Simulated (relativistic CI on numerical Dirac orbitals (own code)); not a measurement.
Fr XXIII: computed level list

Calculated at this level of theory: Dirac-Coulomb-Breit CI, separate exchange-only KLI orbitals for each configuration, model QED (radiative potential, 1s self-energy scaled to tabulated hydrogen-like ionisation energies), unscaled Slater integrals (own radial code, finite nucleus).

Configuration list (outside the closed core [Kr] 4d10): 4f14.5s2.5p3, 4f14.5s.5p4, 4f14.5s2.5p2.5d, 4f14.5s.5p3.5d, 4f14.5s2.5p2.5f, 4f13.5s2.5p4, 4f14.5s.5p3.5f, 4f14.5s2.5p2.5g, 4f14.5p4.5d, 4f14.5s2.5p2.6s, 4f14.5s.5p2.5d2, 4f14.5s.5p3.5g, 4f14.5s2.5p.5d.5f, 4f14.5s2.5p2.6p, 4f13.5s2.5p3.5d, 4f14.5p4.6s, 4f14.5s.5p3.6s, 4f14.5s2.5p2.6d, 4f14.5s.5p2.5d.6s, 4f14.5s2.5p.5f.6s, 4f14.5p5, 4f13.5p6, 4f14.5s2.5p.5d2, 4f14.5s2.5d3, 4f14.5s.5p.5d3, 4f14.5s2.5d2.5f, 4f14.5s.5p.5d2.5f, 4f14.5p3.5d2, 4f14.5p2.5d3, 4f14.5p2.5d2.5f, 4f13.5p4.5d2, 4f14.5s2.5p.5f2, 4f14.5s2.5d.5f2, 4f14.5s.5p.5d.5f2, 4f14.5s2.5f3, 4f14.5s.5p.5f3, 4f14.5s2.5p.5d.6s, 4f14.5s2.5d2.6s, 4f14.5s.5p.5d2.6s, 4f14.5s2.5d.5f.6s, 4f14.5s.5p.5d.5f.6s, 4f14.5p4.5f, 4f13.5p5.5f, 4f14.5s.5p2.5d.5f, 4f14.5p2.5d.5f2, 4f14.5s2.5p.6s2, 4f14.5s2.5d.6s2, 4f14.5s.5p.5d.6s2, 4f14.5s2.5f.6s2, 4f14.5s.5p.5f.6s2. Double excitations out of closed p, d and f shells are left out; levels of such configurations are missing from the list, as are those of other unlisted configurations, and high levels can miss mixing partners. These lack a partner that the ground configuration has and come out too high: 4f13.5s2.5p3.5d, 4f14.5s2.5p2.5g, 4f14.5s.5p3.5g, 4f14.5s2.5p2.6p, 4f14.5s2.5p2.6d.

The lowest level is 4f14.5s2.5p3 2P°_3/2, with 46 % of that term; Hund's rules for 4f14.5s2.5p3 give 4S° with J = 3/2, of which the calculation keeps J, while another term leads.

| No. | Configuration | Term | J | E (cm⁻¹) | % | Lifetime (s) |
| --- | --- | --- | --- | --- | --- | --- |
| 1 | 4f14.5s2.5p3 | 2P° | 3/2 | 0 | 46 |  |
| 2 | 4f14.5s2.5p3 | 4S° | 3/2 | 335254 | 54 | 1.38e-06 |
| 3 | 4f14.5s2.5p3 | 2D° | 5/2 | 360226 | 99 | 5.28e-06 |
| 4 | 4f14.5s2.5p3 | 2P° | 1/2 | 391706 | 99 | 1.84e-06 |
| 5 | 5p2(1S).5d | 2D | 3/2 | 701521 | 36 | 1.63e-10 |
| 6 | 4f14.5s2.5p3 | 2P° | 3/2 | 731713 | 52 | 6.45e-07 |
| 7 | 5s.5p4(3P) | 4P | 5/2 | 760101 | 45 | 7.76e-11 |
| 8 | 5s.5p4(3P) | 4P | 5/2 | 823017 | 27 | 5.14e-12 |
| 9 | 5s.5p4(1S) | 2S | 1/2 | 855663 | 55 | 8.62e-12 |
| 10 | 5s.5p4(3P) | 2P | 3/2 | 866822 | 34 | 4.16e-12 |
| 11 | 5p2(3P).5d | 4F | 3/2 | 1036967 | 35 | 3.55e-11 |
| 12 | 5p2(1D).5d | 2F | 5/2 | 1037393 | 46 | 1.80e-10 |
| 13 | 5p2(3P).5d | 4D | 1/2 | 1038543 | 78 | 1.68e-10 |
| 14 | 5p2(1D).5d | 2G | 7/2 | 1061112 | 44 | 2.23e-07 |
| 15 | 5s.5p4(3P) | 4P | 3/2 | 1090869 | 37 | 2.21e-10 |
| 16 | 5p2(3P).5d | 4D | 7/2 | 1100783 | 48 | 1.82e-09 |
| 17 | 5p2(3P).5d | 2F | 5/2 | 1111734 | 28 | 1.73e-11 |
| 18 | 5p2(1D).5d | 2D | 5/2 | 1123482 | 35 | 1.28e-12 |
| 19 | 5p2(1D).5d | 2G | 9/2 | 1127121 | 59 | 3.64e-05 |
| 20 | 5p2(1D).5d | 2D | 3/2 | 1128360 | 32 | 9.85e-13 |
| 21 | 5p2(1D).5d | 2P | 1/2 | 1131013 | 37 | 1.26e-12 |
| 22 | 5p2(3P).5d | 4D | 3/2 | 1177448 | 25 | 4.38e-12 |
| 23 | 5p2(1D).5d | 2F | 7/2 | 1188594 | 49 | 3.38e-12 |
| 24 | 5p2(1D).5d | 2S | 1/2 | 1189663 | 35 | 3.73e-12 |
| 25 | 5p2(3P).5d | 2F | 5/2 | 1190831 | 33 | 1.97e-12 |
| 26 | 5p2(1D).5d | 2P | 3/2 | 1206683 | 36 | 3.10e-12 |
| 27 | 5s.5p4(1D) | 2D | 5/2 | 1222168 | 45 | 2.36e-12 |
| 28 | 5s.5p4(3P) | 2P | 3/2 | 1260375 | 42 | 1.93e-12 |
| 29 | 5s.5p4(3P) | 2P | 1/2 | 1267539 | 35 | 1.61e-12 |
| 30 | 4f13.5p4(3P) | 4G° | 11/2 | 1340612 | 73 | 2.40e-04 |
| 31 | 4f13.5p4(1D) | 2G° | 9/2 | 1340907 | 49 | 8.08e-07 |
| 32 | 4f13.5p4(1D) | 2F° | 7/2 | 1343839 | 46 | 4.35e-08 |
| 33 | 4f13.5p4(3P) | 2D° | 3/2 | 1344540 | 62 | 1.23e-08 |
| 34 | 4f13.5p4(1D) | 2D° | 5/2 | 1351649 | 47 | 8.31e-09 |
| 35 | 4f13.5p4(1S) | 2F° | 7/2 | 1389143 | 71 | 2.75e-08 |
| 36 | 4f13.5p4(1D) | 2F° | 5/2 | 1399538 | 34 | 1.03e-08 |
| 37 | 4f13.5p4(3P) | 4D° | 3/2 | 1404674 | 50 | 3.08e-09 |
| 38 | 4f13.5p4(3P) | 4D° | 1/2 | 1405703 | 75 | 2.96e-09 |
| 39 | 4f13.5p4(3P) | 2G° | 9/2 | 1409044 | 42 | 5.04e-07 |
| 40 | 4f13.5p4(1D) | 2G° | 7/2 | 1411906 | 39 | 2.19e-08 |
| 41 | 4f13.5p4(1S) | 2F° | 5/2 | 1454172 | 69 | 1.01e-08 |
| 42 | 5p2(3P).5d | 4P | 1/2 | 1460553 | 38 | 1.37e-12 |
| 43 | 5p2(1D).5d | 2D | 3/2 | 1460848 | 34 | 1.19e-12 |
| 44 | 5p2(1D).5d | 2D | 5/2 | 1463348 | 28 | 1.35e-12 |
| 45 | 5p2(1D).5d | 2F | 7/2 | 1467645 | 41 | 3.90e-12 |

Energies count from the lowest computed level; ° marks odd parity; lifetimes are radiative, by E1, M1, E2, M2, E3 decay to levels of this space only. Percentages are summed over parent terms; the parents shown are those of the largest component, closed shells are left out there.

The mean weight of the leading LS term, summed over parents, in these 45 levels is 47 %, and that of the leading jj configuration (from the same eigenvectors) 86 %, so jj coupling describes them better and the LS labels are nominal.

At this charge energies of transitions that change n are usually good to better than 1 %, and those within a shell (Δn = 0) to a few per cent.

LS names give the leading component of a level, which can be under half, so a name can repeat, a term be missing and a line seem to break the LS rules.

Run time: the run behind this took 21 s of wall time on one thread of Intel Xeon Platinum 8259CL (Skylake/Cascade Lake). The host was shared with other jobs, which can slow a run.
